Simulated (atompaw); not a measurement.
**Pseudopotential generation for O (Z = 8): PAW (atompaw), PBE, non-relativistic.**

atompaw 4.2.0.5 input, output lines left out:

```
O 8
GGA-PBE loggrid 1500 logderivrange -4 5 226
2 2 0 0 0 0
2 1 4
0 0 0
c
v
v
1
1.80 1.60 1.70 1.38
y
-1.15
n
y
0.2
n
custom polynom vanderbiltortho besselshape
2 1 vpsmatchnc
1.80
1.80
1.80
1.80
```

All-electron outer shells of the reference configuration (PBE, non-relativistic, ld1.x):

```
shell  level (eV)  outermost node (bohr)  outermost maximum (bohr)
   2s      -23.91                   0.28                      0.87
   2p       -9.04                      –                      0.82
```

(1) Estimate the cutoffs (Ry, on a coarse ladder) from which the occupation-weighted sum of valence levels, in a spherical-Bessel basis at the reference potential, stays within 10 and 1 mRy of its value at 400 Ry.

(2) What does a ghost test show?

(3) Is the overlap operator S = 1 + Σ q|β⟩⟨β| positive definite (Bessel basis up to 400 Ry)?

(4) Which valence shell sets the plane-wave cutoff?

Results:

(1) 21 Ry and 40 Ry.

(2) No extra level below or beside the all-electron valence levels (s, p, d, f tested).

(3) Yes: its lowest eigenvalue is 0.89 (s channel).

(4) 2p: its level needs 25 Ry to come within 1 mRy, against 15 Ry for 2s.

Cost: the atompaw run behind this needed 0.32 s of wall time on one thread (processor not recorded).
